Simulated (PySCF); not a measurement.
One of the candidates below gave these computed data.

All candidates are C7H6F (charge +1).

* Polarisability: 79.9 au [wB97X-D/def2-SVPD]
* UV, strongest line: among the 8 lowest singlet transitions: S2 at 4.76 eV (260 nm, f = 0.439) [TDDFT wB97X-D/def2-SVPD]
* UV, first state: lowest singlet excitation: 3.62 eV (343 nm, f = 0.032) [TDDFT wB97X-D/def2-SVPD]
* Rotational structure: rotational constants A, B, C: 5.395, 1.558, 1.209 GHz [GFN2-xTB]
* Triplet: lowest triplet excitation (Tamm–Dancoff): 2.51 eV [TDA wB97X-D/def2-SVPD]

Gas-phase values; electronic properties from PySCF, density fitting. Levels stand in brackets. Isolated species at its GFN2-xTB geometry, gas phase.

Task: Which candidate is it?
A. `[CH2+]c1ccc(F)cc1`
B. `[CH2+]c1cccc(F)c1`
C. `C#C[C+]1CCC=C1F`

Result: A. It is `[CH2+]c1ccc(F)cc1`. Numbering: `[CH2+:1][c:2]1[cH:3][cH:4][c:5]([F:6])[cH:7][cH:8]1`. S1 is mainly HOMO→LUMO (weight 0.99); the largest Löwdin shares of the orbital it empties are 0.21 on each of 3 atoms of one kind (aromatic CH carbon) and 0.20 on an aromatic CH carbon, of the orbital it fills 0.32 on the carbon bonded to C and 2 H, 0.15 on the aromatic C–F carbon and 0.12 on each of 2 atoms of one kind (aromatic CH carbon). The optimised geometry has point group C2v and is an asymmetric top.

The others, at the same levels:
- `C#C[C+]1CCC=C1F` fails: its computed lowest singlet excitation is 3.21 eV (387 nm, f = 0.000) (against 3.62 eV), lowest triplet excitation (Tamm–Dancoff) is 2.12 eV (against 2.51 eV) and strongest line among the 8 lowest singlet transitions is S2 at 4.02 eV (309 nm, f = 0.400) (against S2 at 4.76 eV).
- `[CH2+]c1cccc(F)c1` fails: its computed lowest singlet excitation is 2.95 eV (421 nm, f = 0.034) (against 3.62 eV), lowest triplet excitation (Tamm–Dancoff) is 1.80 eV (against 2.51 eV) and rotational constant A is 3.755 GHz (against 5.395 GHz).

Timing: 3 timed runs behind this (TDDFT wB97X-D/def2-SVPD; inputs of 14 atoms) took 36 to 67 s of wall time each, on one thread of AMD EPYC (where recorded). Some hosts were shared with other jobs, which can slow a run.
